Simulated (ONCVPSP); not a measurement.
**Building the ONCV potential for Fr (Z = 87) (PBE, scalar-relativistic).**

ONCVPSP 4.0.1 was run on this input:

```
# ATOM AND REFERENCE CONFIGURATION
# atsym  z   nc   nv     iexc    psfile
  Fr 87.00   13    3        4      upf
#
#   n    l    f
    1    0    2.00
    2    0    2.00
    2    1    6.00
    3    0    2.00
    3    1    6.00
    3    2   10.00
    4    0    2.00
    4    1    6.00
    4    2   10.00
    4    3   14.00
    5    0    2.00
    5    1    6.00
    5    2   10.00
    6    0    2.00
    6    1    6.00
    7    0    1.00
#
# PSEUDOPOTENTIAL AND OPTIMIZATION
# lmax
    2
#
#   l,   rc,      ep,       ncon, nbas, qcut
    0    2.95    0.00    4    9    3.90
    1    2.90    0.00    3    6    4.80
    2    2.75    0.36    5    9    3.90
#
# LOCAL POTENTIAL
# lloc, lpopt,  rc(5),   dvloc0
    4    2    2.70    6.00
#
# VANDERBILT-KLEINMAN-BYLANDER PROJECTORs
# l, nproj, debl
    0    2    0.90
    1    2    2.50
    2    3    0.90
#
# MODEL CORE CHARGE
# icmod, fcfact, rcfact
    3    1.50    1.75
#
# LOG DERIVATIVE ANALYSIS
# epsh1, epsh2, depsh
   -3.00    5.00    0.02
#
# OUTPUT GRID
# rlmax, drl
    6.00    0.01
#
# TEST CONFIGURATIONS
# ncnf
    4
# nvcnf
#   n    l    f
    3
    6    0    2.00
    6    1    6.00
    7    0    0.00
#
    3
    6    0    2.00
    6    1    6.00
    7    0    0.50
#
    4
    6    0    2.00
    6    1    6.00
    7    0    0.00
    7    1    1.00
#
    3
    6    0    2.00
    6    1    5.00
    7    0    1.00
#
```

Command:

```bash
oncvpsp.x < Fr.dat > Fr.out
```

Resulting log (shortened: citation, most of the input echo, consistency checks and plot data are left out):

```
ONCVPSP  (Optimized Norm-Conservinng Vanderbilt PSeudopotential)
scalar-relativistic version 4.0.1

#   n    l    f        energy (Ha)
    1    0    2.00    -3.7271287E+03
    2    0    2.00    -6.8182246E+02
    2    1    6.00    -5.7606115E+02
    3    0    2.00    -1.6818515E+02
    3    1    6.00    -1.3839293E+02
    3    2   10.00    -1.1038571E+02
    4    0    2.00    -4.0691539E+01
    4    1    6.00    -3.0945180E+01
    4    2   10.00    -2.0409460E+01
    4    3   14.00    -8.9731875E+00
    5    0    2.00    -8.1504675E+00
    5    1    6.00    -5.2751474E+00
    5    2   10.00    -2.1175010E+00
    6    0    2.00    -1.0457281E+00
    6    1    6.00    -4.4863360E-01
    7    0    1.00    -7.9727382E-02

Reference configufation results
  iterations    25
  all-electron total energy (Ha)   -2.42585996D+04

Begin loop to  construct optimized pseudo wave functions
and semi-local pseudopoentials for all angular momenta

Calculating optimized projector #   1

 for l=   0

    Fraction of norm inside rc  0.964883
    Optimizing pswf for qcut=   3.90 a_B^-1,  ecut=   7.59 Ha
    Residual kinetic energy error=  4.65D-06 Ha

    Energy error per electron        Cutoff
         Ha          eV             Ha
         0.01000     0.27211        1.96
         0.00100     0.02721        4.85
         0.00010     0.00272        6.21
         0.00001     0.00027        7.42

Calculating optimized projector #   2

 for l=   0

    Fraction of norm inside rc  0.062709
    Optimizing pswf for qcut=   3.90 a_B^-1,  ecut=   7.59 Ha
    Residual kinetic energy error=  5.19D-06 Ha

    Energy error per electron        Cutoff
         Ha          eV             Ha
         0.01000     0.27211        1.27
         0.00100     0.02721        4.27
         0.00010     0.00272        6.02
         0.00001     0.00027        7.33

   Wellstate for l =  1  n =  9
     eigenvalue =   2.0514
     asymptotic potential =   2.5514
     half-point radius =  5.4857

Calculating optimized projector #   1

 for l=   1

    Fraction of norm inside rc  0.815370
    Optimizing pswf for qcut=   4.80 a_B^-1,  ecut=  11.52 Ha
    Residual kinetic energy error=  5.37D-07 Ha

    Energy error per electron        Cutoff
         Ha          eV             Ha
         0.01000     0.27211        2.50
         0.00100     0.02721        6.27
         0.00010     0.00272        8.22
         0.00001     0.00027        9.55

Calculating optimized projector #   2

 for l=   1

    Fraction of norm inside rc  0.176534
    Optimizing pswf for qcut=   4.80 a_B^-1,  ecut=  11.52 Ha
    Residual kinetic energy error=  1.12D-05 Ha

    Energy error per electron        Cutoff
         Ha          eV             Ha
         0.01000     0.27211        5.43
         0.00100     0.02721        8.18
         0.00010     0.00272       10.17
         0.00001     0.00027       12.26

   Wellstate for l =  2  n =  7
     eigenvalue =   0.3600
     asymptotic potential =   0.8600
     half-point radius =  7.8315

   Wellstate for l =  2  n =  8
     eigenvalue =   1.2600
     asymptotic potential =   1.7600
     half-point radius =  6.0477

   Wellstate for l =  2  n =  8
     eigenvalue =   2.1600
     asymptotic potential =   2.6600
     half-point radius =  4.6264

Calculating optimized projector #   1

 for l=   2

    Fraction of norm inside rc  0.200584
    Optimizing pswf for qcut=   3.90 a_B^-1,  ecut=   7.60 Ha
    Residual kinetic energy error=  2.18D-05 Ha

    Energy error per electron        Cutoff
         Ha          eV             Ha
         0.01000     0.27211        2.09
         0.00100     0.02721        2.99
         0.00010     0.00272        6.18
         0.00001     0.00027       10.02

Calculating optimized projector #   2

 for l=   2

    Fraction of norm inside rc  0.156421
    Optimizing pswf for qcut=   3.90 a_B^-1,  ecut=   7.60 Ha
    Residual kinetic energy error=  3.77D-04 Ha

    Energy error per electron        Cutoff
         Ha          eV             Ha
         0.01000     0.27211        2.90
         0.00100     0.02721        4.18
         0.00010     0.00272       37.08
         0.00001     0.00027       48.76

Calculating optimized projector #   3

 for l=   2

    Fraction of norm inside rc  0.181540
    Optimizing pswf for qcut=   3.90 a_B^-1,  ecut=   7.60 Ha
    Residual kinetic energy error=  6.02D-03 Ha

    Energy error per electron        Cutoff
         Ha          eV             Ha
         0.01000     0.27211        6.43
         0.00100     0.02721       17.06
         0.00010     0.00272       57.29
         0.00001     0.00027       63.70

Construct Vanderbilt / Kleinmman-Bylander projectors

B matrix Hermiticity error, ll=   0
   1   2    5.2584E-05

  Orthonormal projector coefficients -5.1043E+00 -1.5349E+00

B matrix Hermiticity error, ll=   1
   1   2    1.6286E-04

  Orthonormal projector coefficients -4.5921E+00 -1.7324E+00

B matrix Hermiticity error, ll=   2
   1   2    3.9512E-05
   1   3    8.8727E-05
   2   3   -5.8330E-05

  Orthonormal projector coefficients -1.8695E+01 -4.1935E+00 -1.8279E+00

Model core correction analysis
  based on d2Exc/dn_idn_j

d2excae - all-electron derivatives

   -2.253826D-02   -1.739006D-02   -1.275513D-03
   -1.738994D-02   -1.953333D-02   -3.467677D-03
   -1.274620D-03   -3.463454D-03   -2.875769D-02

d2excps - pseudofunction derivatives with no core correction

   -3.701920D-02   -2.157305D-02   -2.362300D-03
   -2.157408D-02   -2.142700D-02   -3.787693D-03
   -2.362258D-03   -3.783468D-03   -2.887059D-02

rms 2nd derivative error    5.279621E-03

rmatch, rhocmatch    1.5369    1.6908

Teter function model core charge with specified parameters

d2excps - pseudofunction derivatives with core correction

   -2.503006D-02   -1.639523D-02   -1.684803D-03
   -1.639538D-02   -1.756390D-02   -3.465234D-03
   -1.684063D-03   -3.461094D-03   -2.837406D-02

rms 2nd derivative error    1.180814E-03

Pseudoatom total energy  -19.682396

Diagnostic tests using Vanderbilt-Kleinman-Bylander pseudopotentials
  1 or more projectors used as specified by nproj input data

   l    rcore       rmatch      e in        delta e   norm test  slope test

   0   2.9676341   3.0577379  -1.0457281   0.0000002   1.0001233   1.0001180
   0   2.9676341   3.0577379  -0.0797274   0.0000003   1.0000117   1.0000095

   1   2.9148514   3.0033526  -0.4486336  -0.0000005   1.0000784   1.0000823
   1   2.9148514   3.0033526   2.0513664   0.0000440   1.0000952   1.0000952

   2   2.7620694   2.8459318   0.3600000   0.0000022   1.0001163   1.0001163
   2   2.7620694   2.8459318   1.2600000  -0.0000001   1.0001683   1.0001683
   2   2.7620694   2.8459318   2.1600000   0.0000209   1.0001931   1.0001931

 Testing for bound ghosts
   n   l    E NL Schr. Eq   E Basis Diag.   E Cutoff

   1   0       -1.045728       -1.045697     39.89
   2   0       -0.079727       -0.063403     39.89

   2   1       -0.448634       -0.448589     18.28

       2                       -0.062221     72.69  WARNING - GHOST(-)

 Testing for highly-localized positive-energy ghosts
       l    <radius>/rc     E Basis Diag.   E Cutoff

Test configuration 0

   n   l     f        eae           eps        diff
   1   0  2.0000-3727.12866020
   2   0  2.0000 -681.82246251
   2   1  6.0000 -576.06114820
   3   0  2.0000 -168.18515106
   3   1  6.0000 -138.39292918
   3   2 10.0000 -110.38571366
   4   0  2.0000  -40.69153879
   4   1  6.0000  -30.94518012
   4   2 10.0000  -20.40946043
   4   3 14.0000   -8.97318746
   5   0  2.0000   -8.15046751
   5   1  6.0000   -5.27514736
   5   2 10.0000   -2.11750101
   6   0  2.0000   -1.04572810   -1.04572792    1.73D-07
   6   1  6.0000   -0.44863360   -0.44863409   -4.87D-07
   7   0  1.0000   -0.07972738   -0.07972704    3.43D-07

    Total energies and differences
      AE_ref= -2.42585996D+04  AE_tst= -2.42585996D+04  dif=  0.00D+00
      PS_ref= -1.96823956D+01  PS_tst= -1.96823956D+01  dif=  8.63D-13
      PSP excitation error= -8.63D-13

Test configuration 1

   n   l     f        eae           eps        diff
   1   0  2.0000-3727.32409134
   2   0  2.0000 -682.01783622
   2   1  6.0000 -576.25650501
   3   0  2.0000 -168.38054762
   3   1  6.0000 -138.58832229
   3   2 10.0000 -110.58110836
   4   0  2.0000  -40.88690573
   4   1  6.0000  -31.14053488
   4   2 10.0000  -20.60480503
   4   3 14.0000   -9.16852902
   5   0  2.0000   -8.34564629
   5   1  6.0000   -5.47022407
   5   2 10.0000   -2.31235274
   6   0  2.0000   -1.23991364   -1.24074842   -8.35D-04
   6   1  6.0000   -0.63997185   -0.64034574   -3.74D-04

    Total energies and differences
      AE_ref= -2.42585996D+04  AE_tst= -2.42584513D+04  dif=  1.48D-01
      PS_ref= -1.96823956D+01  PS_tst= -1.95338433D+01  dif=  1.49D-01
      PSP excitation error= -2.63D-04

Test configuration 2

   n   l     f        eae           eps        diff
   1   0  2.0000-3727.22023978
   2   0  2.0000 -681.91402233
   2   1  6.0000 -576.15270152
   3   0  2.0000 -168.27672063
   3   1  6.0000 -138.48449747
   3   2 10.0000 -110.47728251
   4   0  2.0000  -40.78309841
   4   1  6.0000  -31.03673531
   4   2 10.0000  -20.50101194
   4   3 14.0000   -9.06473795
   5   0  2.0000   -8.24195977
   5   1  6.0000   -5.36660207
   5   2 10.0000   -2.20887286
   6   0  2.0000   -1.13689705   -1.13713042   -2.33D-04
   6   1  6.0000   -0.53878084   -0.53883911   -5.83D-05
   7   0  0.5000   -0.14720391   -0.14740086   -1.97D-04

    Total energies and differences
      AE_ref= -2.42585996D+04  AE_tst= -2.42585432D+04  dif=  5.64D-02
      PS_ref= -1.96823956D+01  PS_tst= -1.96259889D+01  dif=  5.64D-02
      PSP excitation error= -4.19D-05

Test configuration 3

   n   l     f        eae           eps        diff
   1   0  2.0000-3727.18342859
   2   0  2.0000 -681.87724762
   2   1  6.0000 -576.11591103
   3   0  2.0000 -168.24000207
   3   1  6.0000 -138.44777689
   3   2 10.0000 -110.44056201
   4   0  2.0000  -40.74639883
   4   1  6.0000  -31.00003314
   4   2 10.0000  -20.46430839
   4   3 14.0000   -9.02803675
   5   0  2.0000   -8.20525668
   5   1  6.0000   -5.32986885
   5   2 10.0000   -2.17209042
   6   0  2.0000   -1.10025490   -1.10088198   -6.27D-04
   6   1  6.0000   -0.50129179   -0.50153143   -2.40D-04
   7   1  1.0000   -0.04676825   -0.04677232   -4.06D-06

    Total energies and differences
      AE_ref= -2.42585996D+04  AE_tst= -2.42585406D+04  dif=  5.90D-02
      PS_ref= -1.96823956D+01  PS_tst= -1.96231526D+01  dif=  5.92D-02
      PSP excitation error= -2.00D-04

Test configuration 4

   n   l     f        eae           eps        diff
   1   0  2.0000-3727.49041775
   2   0  2.0000 -682.18252197
   2   1  6.0000 -576.42135094
   3   0  2.0000 -168.54429080
   3   1  6.0000 -138.75207274
   3   2 10.0000 -110.74485812
   4   0  2.0000  -41.04993764
   4   1  6.0000  -31.30348737
   4   2 10.0000  -20.76766725
   4   3 14.0000   -9.33129964
   5   0  2.0000   -8.50651847
   5   1  6.0000   -5.63060995
   5   2 10.0000   -2.47087189
   6   0  2.0000   -1.37704503   -1.38054178   -3.50D-03
   6   1  5.0000   -0.75579849   -0.75851652   -2.72D-03
   7   0  1.0000   -0.27425535   -0.27429114   -3.58D-05

    Total energies and differences
      AE_ref= -2.42585996D+04  AE_tst= -2.42580015D+04  dif=  5.98D-01
      PS_ref= -1.96823956D+01  PS_tst= -1.90826232D+01  dif=  6.00D-01
      PSP excitation error= -1.62D-03
```

Note: ghosts flagged at negative energy: d at -1.69 eV; no localised positive-energy state flagged. A true bound ghost makes a file unfit for plane-wave use.

The run took about 6.1 s on one core of a shared server CPU.
